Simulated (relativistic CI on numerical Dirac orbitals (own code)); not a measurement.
## Energy levels of Ac LII

Computed by Dirac-Coulomb-Breit CI, separate exchange-only KLI orbitals for each configuration, model QED (radiative potential, 1s self-energy scaled to tabulated hydrogen-like ionisation energies), unscaled Slater integrals (own radial code, finite nucleus).

Configuration list (outside the closed core [Ar] 3d10): 4s²4p⁶4d², 4s²4p⁶4d4f, 4s²4p⁵4d³, 4s²4p⁵4d²4f, 4s4p⁶4d³, 4s4p⁶4d²4f, 4s²4p⁶4f5s, 4s²4p⁶4d5s, 4s²4p⁶4d5p, 4s²4p⁶4d5d, 4p⁶4d³4f, 4s²4p⁵4d²5s, 4s²4p⁶4d5f, 4s4p⁶4d4f5s, 4s²4p⁶4d5g, 4s²4p⁶5s5p, 4s²4p⁵4d²5d, 4s4p⁶4d²5s, 4s²4p⁶4d6s, 4s²4p⁶4d6d, 4s²4p⁶4f², 4s²4p⁵4f³, 4s4p⁶4f³, 4p⁶4d⁴, 4p⁵4d⁵, 4p⁵4d⁴4f, 4s²4p⁶4f5p, 4s²4p⁵4f²5p, 4s4p⁶4f²5p, 4s²4p⁶5s², 4s²4p⁵4f5s², 4s4p⁶4f5s², 4s²4p⁶5p², 4s²4p⁵4f5p², 4s4p⁶4f5p², 4p⁶4d³5s, 4p⁵4d⁴5s, 4p⁵4d³4f5s, 4s4p⁶4d5s², 4s4p⁵4d4f5s², 4p⁶4d4f5s². Double excitations out of closed p, d and f shells are left out; levels of such configurations are missing from the list, as are those of other unlisted configurations, and high levels can miss mixing partners. These lack a partner that the ground configuration has and come out too high: 4s²4p⁵4d²5s, 4s²4p⁵4d²5d, 4s4p⁶4d²5s.

The lowest level is 4s²4p⁶4d² ³F2, with 72 % of that term; Hund's rules for 4s²4p⁶4d² give ³F with J = 2, in agreement.

| No. | Configuration | Term | J | E (cm⁻¹) | % | Next component (%) | Landé g | Lifetime (s) |
| --- | --- | --- | --- | --- | --- | --- | --- | --- |
| 1 | 4s²4p⁶4d² | ³F | 2 | 0 | 72 | 24 ¹D | 0.770 |  |
| 2 | 4s²4p⁶4d² | ³P | 0 | 96051 | 68 | 32 ¹S |  | 1.26e-01 |
| 3 | 4s²4p⁶4d² | ³F | 3 | 391099 | 99 | 1 4s²4p⁵4d²4f ³F | 1.076 | 9.13e-07 |
| 4 | 4s²4p⁶4d² | ³P | 2 | 433139 | 50 | 28 ¹D | 1.170 | 1.92e-06 |
| 5 | 4s²4p⁶4d² | ³P | 1 | 449126 | 99 |  | 1.494 | 1.64e-06 |
| 6 | 4s²4p⁶4d² | ¹G | 4 | 449911 | 72 | 27 ³F | 1.061 | 5.47e-04 |
| 7 | 4s²4p⁶4d² | ³F | 4 | 816364 | 72 | 27 ¹G | 1.175 | 6.91e-07 |
| 8 | 4s²4p⁶4d² | ¹D | 2 | 850119 | 47 | 46 ³P | 1.205 | 6.57e-07 |
| 9 | 4s²4p⁶4d² | ¹S | 0 | 954197 | 68 | 31 ³P |  | 4.57e-07 |
| 10 | 4s²4p⁵4d³ | ³D° | 2 | 1739586 | 28 | 19 ⁵F° | 1.096 | 8.37e-11 |
| 11 | 4s²4p⁵4d³ | ⁵D° | 1 | 1764877 | 27 | 22 ³P° | 1.014 | 5.77e-11 |
| 12 | 4s²4p⁵4d³ | ⁵D° | 0 | 1779081 | 48 | 46 ³P° |  | 3.24e-09 |
| 13 | 4s²4p⁵4d³ | ³F° | 3 | 1792767 | 25 | 18 ³G° | 1.063 | 1.92e-10 |
| 14 | 4s²4p⁵4d³ | ⁵F° | 3 | 2084181 | 37 | 24 ⁵D° | 1.280 | 1.22e-10 |
| 15 | 4s²4p⁵4d³ | ⁵S° | 2 | 2111162 | 28 | 22 ³P° | 1.550 | 8.33e-11 |
| 16 | 4s²4p⁵4d³ | ⁵G° | 4 | 2114356 | 32 | 23 ⁵F° | 1.194 | 1.99e-10 |
| 17 | 4s²4p⁵4d³ | ⁵D° | 2 | 2136692 | 38 | 36 ³F° | 1.076 | 5.54e-11 |
| 18 | 4s²4p⁵4d³ | ⁵D° | 1 | 2143414 | 40 | 34 ³D° | 0.984 | 6.17e-11 |
| 19 | 4s²4p⁵4d³ | ³G° | 5 | 2153752 | 32 | 32 ³H° | 1.147 | 9.20e-11 |
| 20 | 4s²4p⁵4d³ | ³P° | 0 | 2156618 | 39 | 38 ⁵D° |  | 8.97e-11 |
| 21 | 4s²4p⁵4d³ | ³G° | 3 | 2157579 | 44 | 24 ³F° | 1.020 | 7.84e-11 |
| 22 | 4s²4p⁵4d³ | ³F° | 4 | 2158821 | 30 | 19 ³H° | 1.091 | 1.14e-10 |
| 23 | 4s²4p⁵4d³ | ³H° | 6 | 2161942 | 43 | 25 ³I° | 1.112 | 8.70e-03 |
| 24 | 4s²4p⁵4d³ | ³G° | 4 | 2195222 | 33 | 22 ³F° | 1.095 | 2.37e-10 |
| 25 | 4s²4p⁵4d³ | ³D° | 2 | 2201564 | 32 | 24 ¹D° | 1.201 | 1.19e-10 |
| 26 | 4s²4p⁵4d³ | ³S° | 1 | 2202618 | 33 | 26 ³P° | 1.621 | 4.25e-11 |
| 27 | 4s²4p⁵4d³ | ³G° | 3 | 2208168 | 26 | 21 ³F° | 1.148 | 7.94e-11 |
| 28 | 4s²4p⁵4d³ | ³G° | 5 | 2240187 | 31 | 30 ¹H° | 1.074 | 2.72e-10 |
| 29 | 4s²4p⁵4d³ | ³G° | 3 | 2266028 | 47 | 22 4s²4p⁶4d4f ³G° | 0.840 | 2.88e-12 |
| 30 | 4s²4p⁵4d³ | ³F° | 4 | 2274720 | 37 | 23 ⁵D° | 1.204 | 6.50e-10 |
| 31 | 4s²4p⁵4d³ | ³P° | 2 | 2290698 | 29 | 21 ³D° | 1.194 | 1.23e-11 |
| 32 | 4s²4p⁵4d³ | ³F° | 2 | 2315967 | 30 | 17 ¹D° | 0.880 | 2.12e-12 |
| 33 | 4s²4p⁵4d³ | ³D° | 3 | 2342693 | 43 | 17 ³F° | 1.243 | 1.22e-10 |
| 34 | 4s²4p⁵4d³ | ³D° | 1 | 2384128 | 31 | 19 ³P° | 0.840 | 9.19e-13 |
| 35 | 4s²4p⁵4d³ | ³D° | 1 | 2397562 | 37 | 19 ¹P° | 0.831 | 1.18e-12 |
| 36 | 4s²4p⁶4d4f | ³H° | 4 | 2458477 | 77 | 18 ¹G° | 0.846 | 1.58e-09 |
| 37 | 4s²4p⁵4d³ | ⁵D° | 4 | 2485935 | 26 | 26 ⁵F° | 1.249 | 3.69e-10 |
| 38 | 4s²4p⁵4d³ | ³D° | 2 | 2505815 | 27 | 20 ⁵S° | 1.319 | 1.76e-10 |
| 39 | 4s²4p⁵4d³ | ⁵G° | 5 | 2510684 | 41 | 23 ⁵F° | 1.209 | 1.00e-10 |
| 40 | 4s²4p⁶4d4f | ³G° | 4 | 2527881 | 24 | 24 4s²4p⁵4d³ ³G° | 1.102 | 2.13e-10 |
| 41 | 4s²4p⁵4d³ | ⁵D° | 3 | 2533276 | 18 | 14 4s²4p⁶4d4f ³F° | 1.194 | 4.29e-11 |
| 42 | 4s²4p⁵4d³ | ⁵G° | 6 | 2535098 | 50 | 24 ³I° | 1.182 | 1.01e-06 |
| 43 | 4s²4p⁵4d³ | ³D° | 2 | 2543558 | 32 | 15 ³F° | 1.212 | 3.32e-11 |
| 44 | 4s²4p⁵4d³ | ³G° | 5 | 2561155 | 38 | 27 ³H° | 1.131 | 9.45e-11 |
| 45 | 4s²4p⁵4d³ | ³P° | 1 | 2562076 | 62 | 18 ⁵D° | 1.478 | 5.71e-11 |

Energies count from the lowest computed level; ° marks odd parity; lifetimes are radiative, by E1, M1, E2, M2, E3 decay to levels of this space only.

The mean weight of the leading LS term, summed over parents, in these 45 levels is 43 %, and that of the leading jj configuration (from the same eigenvectors) 93 %, so jj coupling describes them better and the LS labels are nominal.

At this charge energies of transitions that change n are usually good to better than 1 %, and those within a shell (Δn = 0) to a few per cent.

LS names give the leading component of a level, which can be under half, so a name can repeat, a term be missing and a line seem to break the LS rules.

Cost: the run behind this took 14 s of wall time on one thread of Intel Xeon Platinum 8375C (Ice Lake). The host was shared, so the time is rough.
